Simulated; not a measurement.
The numbers below are computed, except where a source is named.
Eu I, 63 electrons, occupied as [Kr] 4d10 4f7 5s2 5p5.5 6s2 5d0.5 (fractional occupations, a model configuration).

Level of theory: scalar-relativistic Kohn-Sham, MS2 meta-GGA, spin-polarised, spherical densities, finite nucleus; open shells are filled with parallel spins first (spin-orbit coupling, left out, can overturn this in heavy ions); meta-GGA in the generalised Kohn-Sham scheme; Fermi nuclear charge, rms radius 5.1115 fm (a radial shooting solver on a logarithmic mesh with Libxc functionals).

Energy parts (hartree):
part                       energy
total                 -10842.9199
kinetic                11615.5517
electron-nucleus      -26426.9764
Hartree                 4210.2093
exchange-correlation    -241.7044

Orbitals (lengths in bohr, moments of r in powers of bohr; r(max) is where P^2 peaks; r(90%) holds 90 % of the orbital's charge):
orbital  occ.  eigenvalue (hartree)      <r>   r(max)  r(90%)
1s up       1             -1778.869  0.02231  0.01420  0.0403
1s down     1             -1778.868  0.02231  0.01420  0.0403
2s up       1             -292.4144  0.09504  0.08047   0.147
2s down     1             -292.4112  0.09504  0.08047   0.147
2p up       3             -260.3259  0.08389  0.06516   0.137
2p down     3             -260.3225  0.08389  0.06516   0.137
3s up       1             -64.57958   0.2492   0.2285   0.365
3s down     1             -64.52076   0.2490   0.2284   0.365
3p up       3             -54.54889   0.2480   0.2243   0.371
3p down     3             -54.47934   0.2477   0.2241   0.370
3d up       5             -41.19105   0.2262   0.1841   0.352
3d down     5             -41.12384   0.2258   0.1839   0.352
4s up       1             -12.99746   0.5658   0.5276   0.812
4s down     1             -12.81489   0.5658   0.5276   0.811
4p up       3              -9.69540   0.5992   0.5507   0.871
4p down     3              -9.50063   0.5990   0.5504   0.870
4d up       5              -5.10492   0.6542   0.5737   0.983
4d down     5              -4.88458   0.6547   0.5730   0.984
5s up       1              -1.74178    1.371    1.228    1.97
5s down     1              -1.61388    1.402    1.247    2.02
5p up       3              -0.95935    1.608    1.393    2.36
5p down   2.5              -0.85670    1.647    1.418    2.42
4f up       7              -0.21123   0.9411   0.5924    1.64
6s up       1              -0.15187    4.056    3.463    5.97
6s down     1              -0.13252    4.403    3.799    6.46
5d up     0.5              -0.09564    2.905    2.025    4.77

The highest occupied level is 5d up at -2.602 eV. Summed over all electrons, <r^2> = 84.39 bohr^2, which gives a Langevin (diamagnetic) susceptibility term of -66.8 x 10^-6 cm^3/mol. Spin moment in Bohr magnetons: 8. The density falls to 0.001 e/bohr^3 at r = 5.32 bohr. The electron density at the nucleus is 6.055e+05 e/bohr^3 (large components only).

Empty levels of this run are not shown, since the potential may be unsettled where no density lies.

The run behind this took 0.43 s (wall time) on one thread (processor not recorded).
